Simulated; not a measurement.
All-electron atom: Hs VIII in [Rn] 5f14 7s1 (not the ground configuration).

Calculated with a radial shooting solver on a logarithmic mesh with Libxc functionals: scalar-relativistic Kohn-Sham, r2SCAN, spin-polarised, spherical densities, finite nucleus; open shells are filled with parallel spins first (spin-orbit coupling, left out, can overturn this in heavy ions); meta-GGA in the generalised Kohn-Sham scheme; Fermi nuclear charge, rms radius 5.97 fm (estimated from 0.836 A^(1/3) + 0.57 fm).

Energy parts (Ry):
| part | energy |
|---|---|
| total | -85039.5543 |
| kinetic | 109236.7591 |
| electron-nucleus | -222982.4697 |
| Hartree | 29971.9209 |
| exchange-correlation | -1265.7646 |

Orbitals (lengths in bohr, moments of r in powers of bohr):
| orbital | occ. | eigenvalue (Ry) | <r^2> |
|---|---|---|---|
| 1s up | 1 | -12817.77 | 0.0001598 |
| 1s down | 1 | -12817.77 | 0.0001598 |
| 2s up | 1 | -2571.669 | 0.002333 |
| 2s down | 1 | -2571.668 | 0.002333 |
| 2p up | 3 | -1982.758 | 0.002341 |
| 2p down | 3 | -1982.757 | 0.002341 |
| 3s up | 1 | -688.1590 | 0.01509 |
| 3s down | 1 | -688.1576 | 0.01509 |
| 3p up | 3 | -529.7488 | 0.01763 |
| 3p down | 3 | -529.7475 | 0.01763 |
| 3d up | 5 | -425.6361 | 0.01499 |
| 3d down | 5 | -425.6346 | 0.01499 |
| 4s up | 1 | -197.6538 | 0.06764 |
| 4s down | 1 | -197.6506 | 0.06764 |
| 4p up | 3 | -146.2048 | 0.08375 |
| 4p down | 3 | -146.2014 | 0.08375 |
| 4d up | 5 | -106.3612 | 0.09043 |
| 4d down | 5 | -106.3575 | 0.09043 |
| 4f up | 7 | -68.29046 | 0.08289 |
| 4f down | 7 | -68.28717 | 0.08288 |
| 5s up | 1 | -54.15237 | 0.2673 |
| 5s down | 1 | -54.14854 | 0.2673 |
| 5p up | 3 | -37.36113 | 0.3528 |
| 5p down | 3 | -37.35716 | 0.3527 |
| 5d up | 5 | -23.11021 | 0.4591 |
| 5d down | 5 | -23.10390 | 0.4590 |
| 5f up | 7 | -9.94841 | 0.7252 |
| 5f down | 7 | -9.93794 | 0.7232 |
| 6s up | 1 | -14.48634 | 1.143 |
| 6s down | 1 | -14.48635 | 1.143 |
| 6p up | 3 | -10.01190 | 1.704 |
| 6p down | 3 | -10.00230 | 1.680 |
| 6d up | 0 | -6.27751 | 2.827 |
| 6d down | 0 | -6.18790 | 2.727 |
| 7s up | 1 | -5.74598 | 4.699 |
| 7s down | 0 | -5.49949 | 4.681 |
| 7p up | 0 | -4.40140 | 6.462 |

The highest occupied level is 7s up at -78.178 eV. The configuration is held as typed, so some empty levels lie below it. Spin moment in Bohr magnetons: 1. The spin density at the nucleus is 2299 e/bohr^3 (1s 10, 2s 3, 3s 2, 4s 1, 5s 5, 6s 22, 7s 2257). Summed over all electrons, <r^2> = 37.53 bohr^2, which gives a Langevin (diamagnetic) susceptibility term of -29.7 x 10^-6 cm^3/mol.

Time and hardware: the calculation behind this needed 0.32 s of wall time on one thread (processor not recorded).
